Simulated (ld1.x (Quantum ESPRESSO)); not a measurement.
# Pseudopotential generation for silicon: TM, PBEsol, non-relativistic.

```json
{
 "Element": "Si",
 "Generator": "ld1.x (Quantum ESPRESSO) 7.5",
 "Type": "norm-conserving Troullier–Martins (Kleinman–Bylander form)",
 "Functional": "PBEsol",
 "Relativity": "non-relativistic",
 "Frozen core": "[Ne]",
 "Valence charge": "4",
 "Reference configuration": "3s2 3p2",
 "Partial waves": "3p (bound): rc 2.00 bohr; 3s (bound): rc 1.45 bohr",
 "Local potential": "the s channel",
 "Core correction": "a·sin(br)/r model core inside 1.45 bohr"
}
```

What the tests gave:

* Cutoffs needed: 30 Ry and 70 Ry (the cutoffs (Ry, on a coarse ladder) from which the occupation-weighted sum of valence levels, in a spherical-Bessel basis at the reference potential, stays within 10 and 1 mRy of its value at 400 Ry)
* Ghost test: no extra level below or beside the all-electron valence levels (p, s, d, f tested) (spherical-Bessel basis up to 400 Ry, 20 bohr box)
* Largest excitation error: +13 meV (all-electron minus pseudo) for 3s1 3p0, out of 7 test configurations

Generation and tests took about 1.2 s on one core of a shared server CPU.
